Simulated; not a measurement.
Reactions of CH₈AlB₂N (`B[CH]([AlH2])BN`).

Gas-phase electronic energies from the program, PBE0-D4/def2-TZVP geometries. CCSD(T)/CBS is the MP2 limit (def2-TZVPP, def2-QZVPP) plus CCSD(T) − MP2 in def2-TZVPP, frozen cores. This one scheme is used for every species. Double bonds are as drawn, so ΔE can hold a change between cis and trans. DFT in def2-TZVPP. B3LYP here is the variant with VWN-RPA as its local correlation; programs differ in this. For Ge outer-core shells are correlated without core-valence functions, which leaves a few kJ/mol of doubt a bond. Scalar relativity is left out up to krypton. Each species was taken in one conformer, which may not be the lowest. Close contacts that the SMILES don't draw, and that count in the energies: H···Al 1.95 Å in `CB[NH][AlH2]`; H···Al 2.01 Å in `B[CH](B)[AlH2]`.

| reaction | CCSD/CBS(def2) (eV) | B3LYP-D4 (eV) | ωB97M-V (eV) |
| --- | --- | --- | --- |
| `B[CH]([AlH2])BN` + `CBN` → `CB[NH][AlH2]` + `BCBN` | -0.26 | -0.22 | -0.18 |
| `B[CH]([AlH2])BN` + `BCB` → `BCBN` + `B[CH](B)[AlH2]` | -0.22 | -0.20 | -0.22 |
| `B[CH]([AlH2])BN` + H₂O → `NBO` + `B[CH2][AlH2]` | -0.86 | -0.92 | -0.84 |
| `B[CH]([AlH2])BN` + `NC=O` → `NBNC=O` + `B[CH2][AlH2]` | -0.51 | -0.51 | -0.42 |
| `B[CH]([AlH2])BN` + `BF` → `NBF` + `B[CH](B)[AlH2]` | -0.18 | -0.15 | -0.17 |
| `B[CH]([AlH2])BN` + `C=CCO` → `C=CC[O][AlH2]` + `BCBN` | -0.90 | -0.93 | -0.81 |
| `B[CH]([AlH2])BN` + H₂S → `[AlH2][SH]` + `BCBN` | -0.73 | -0.71 | -0.64 |
| `B[CH]([AlH2])BN` + `N[SiH2][GeH3]` → `[AlH2][NH][SiH2][GeH3]` + `BCBN` | -0.62 | -0.62 | -0.52 |
| `B[CH]([AlH2])BN` + `B/C(C)=C/F` → `C/C(BN)=C\F` + `B[CH](B)[AlH2]` | -0.15 | -0.10 | -0.13 |
| `B[CH]([AlH2])BN` + `[CH3][AlH][OH]` → `[CH3][AlH][O]BN` + `B[CH2][AlH2]` | -0.91 | -0.95 | -0.83 |

Question: Give the CCSD(T)/CBS values in the same order. (An estimate is asked.)

Answer: the program gave: -0.23, -0.24, -0.80, -0.46, -0.18, -0.83, -0.67, -0.57, -0.16, -0.84 eV.

Largest T1 diagnostic: 0.016, for `NC=O`.

Wall-clock times of runs on species here (3 to 13 atoms): PBE0-D4/def2-TZVPP single point (23 runs), 0.2 to 5.5 s each on 2 to 4 threads; CCSD(T)/def2-QZVPP single point (6 runs), 1.4 s to 2.8 min each on 2 threads, plus one NVIDIA H100 GPU for one of the runs; PBE0-D4/def2-TZVP relaxation (23 runs), 0.6 s to 3.1 min each on 2 to 4 threads; PBE0-D4/def2-TZVP vibrational analysis (19 runs), 0.8 s to 4.6 min each on 2 to 4 threads. They ran on various AMD EPYC, Arm Neoverse and Intel Xeon processors (where recorded). Some hosts and some GPUs were shared with other jobs. The program was a development build.
